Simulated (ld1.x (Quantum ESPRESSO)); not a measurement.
PBE PAW dataset for protactinium (Pa), scalar-relativistic all-electron reference.

Pa, PAW, made with ld1.x (Quantum ESPRESSO) 7.5 (PBE, scalar-relativistic). Core [Xe] 4f14 5d10, reference 5f2 6s2 6p6 6d0 7s0 7p0 (charge +3). Waves: 6s (bound): rcut 1.90, rcutus 2.30 bohr; 7s (bound, empty): rcut 1.90, rcutus 2.30 bohr; 6p (bound): rcut 2.40, rcutus 3.25 bohr; 7p (bound, empty): rcut 2.40, rcutus 3.25 bohr; 6d (bound, empty): rcut 3.15, rcutus 4.30 bohr; 6d channel at 2.35 Ry: rcut 3.15, rcutus 4.30 bohr; 5f (bound): rcut 1.35, rcutus 1.60 bohr; 5f channel at 0.3 Ry: rcut 1.35, rcutus 1.60 bohr. Local part: all-electron potential smoothed inside 3.40 bohr (lloc = -1). Core correction: Bessel-smoothed model core, default radius (core density twice the valence density). Augmentation charge: GAUSS, radius 1.05 bohr.

Results:

| Property | Result |
| --- | --- |
| Configuration tests | test run stopped at test 5 of 7 (negative rho), 1 before it not solved |
| Lowest eigenvalue of the overlap operator | -0.10 (p channel); it is negative, so in a basis up to 400 Ry S is not positive definite and the file is unfit for use |

The ghost test of this file was not conclusive. Its overlap operator is not positive definite in a basis up to 400 Ry (lowest eigenvalue p -0.10), so the file is unfit for use: the generalised eigenproblem breaks down once the basis is large enough, and its test numbers describe a broken file.

Generation and tests took about 2.3 s on one core of a shared server CPU.
